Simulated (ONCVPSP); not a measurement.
# ytterbium: ONCV pseudisation with PBEsol, scalar-relativistic reference atom.

ytterbium, optimised norm-conserving Vanderbilt (ONCV), made with ONCVPSP 4.0.1 (PBEsol, scalar-relativistic). Core [Kr], reference 4d10 4f13 5s2 5p6 5d1 6s2. Waves: 5s+6s: rc 1.65 bohr, ncon 4, nbas 9, qcut 8.9 1/bohr, 3 projectors, debl 1.1 Ha; 5p: rc 1.65 bohr, ncon 3, nbas 6, qcut 9.2 1/bohr, 2 projectors, debl 3 Ha; 4d+5d: rc 0.75 bohr, ncon 4, nbas 8, qcut 17.6 1/bohr, 2 projectors; 4f: rc 1.20 bohr, ncon 5, nbas 9, qcut 12.4 1/bohr, 2 projectors, debl 3.7 Ha. Local part: polynomial inside 0.50 bohr (lpopt 4, dvloc0 3 Ha). Core correction: none.

All-electron outer shells of the reference configuration (PBEsol, scalar-relativistic, ld1.x):

```csv
shell,level (eV),outermost node (bohr),outermost maximum (bohr)
4p,-345.58,0.26,0.48
4d,-185.27,0.24,0.49
5s,-59.37,0.58,1.07
5p,-31.04,0.62,1.21
4f,-9.64,–,0.48
6s,-4.59,1.44,3.08
5d,-1.88,0.70,1.85
```

(1) Does this generation succeed?

Results:

(1) No. ONCVPSP 4.0.1 stopped with "ERROR pspot: first pseudo wave function has node, program will stop": the optimised pseudo-wave of the first projector has a node, so the radial equation cannot be inverted for a potential. It happened in the s channel.

The ONCVPSP run behind this lasted 0.29 s of wall time on one thread (processor not recorded).
